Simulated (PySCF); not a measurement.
In(F)2(Me)(SH2) (CH5F2InS), SMILES S.[CH3][In]([F])[F] (of its parts, which are bonded in the computed structure), neutral, multiplicity 1.

Geometry optimised at B3LYP-D3(BJ)/def2-SVP. The structure was generated by enumeration; whether it is a known compound was not checked. The def2 effective core potentials stand for the cores of In; spin–orbit coupling is left out.

The numbers are results of TDA-PBE0/def2-SVPD run with PySCF, not measurements.

Vertical excitations. Isolated molecule, no solvent. State labels are in the subgroup Cs.

| state | symmetry | energy (eV) | λ (nm) | f | main pairs |
|---|---|---|---|---|---|
| S1 | A' | 6.53 | 190 | 0.285 | HOMO→LUMO 84 % |
| S2 | A" | 6.94 | 179 | 0.000 | HOMO→LUMO+2 82 %, HOMO−1→LUMO+2 13 % |
| S3 | A' | 6.99 | 177 | 0.192 | HOMO−1→LUMO 73 % |
| S4 | A" | 7.11 | 174 | 0.020 | HOMO−2→LUMO 89 % |
| S5 | A" | 7.16 | 173 | 0.002 | HOMO−3→LUMO 93 % |
| S6 | A' | 7.24 | 171 | 0.245 | HOMO→LUMO+1 75 % |
| S7 | A' | 7.52 | 165 | 0.033 | HOMO→LUMO+3 39 %, HOMO−4→LUMO 38 %, HOMO−1→LUMO+1 11 % |
| S8 | A' | 7.68 | 161 | 0.031 | HOMO−5→LUMO 45 %, HOMO−1→LUMO+1 25 %, HOMO−4→LUMO 11 %, HOMO→LUMO+1 7 % |
| S9 | A' | 7.69 | 161 | 0.083 | HOMO−4→LUMO 25 %, HOMO−5→LUMO 25 %, HOMO→LUMO+3 13 %, HOMO−1→LUMO+3 12 % |
| S10 | A' | 7.83 | 158 | 0.090 | HOMO−1→LUMO+1 47 %, HOMO→LUMO+3 25 %, HOMO−5→LUMO 9 % |
| T1 | A' | 5.40 | 230 | 0 | HOMO→LUMO 72 %, HOMO−1→LUMO 20 % |
| T2 | A' | 6.02 | 206 | 0 | HOMO−1→LUMO 63 %, HOMO→LUMO 15 %, HOMO→LUMO+1 13 % |
| T3 | A" | 6.48 | 191 | 0 | HOMO→LUMO+2 75 %, HOMO−1→LUMO+2 17 % |
| T4 | A' | 6.67 | 186 | 0 | HOMO→LUMO+1 60 %, HOMO→LUMO+3 13 % |
Triplets are in the Tamm–Dancoff approximation.
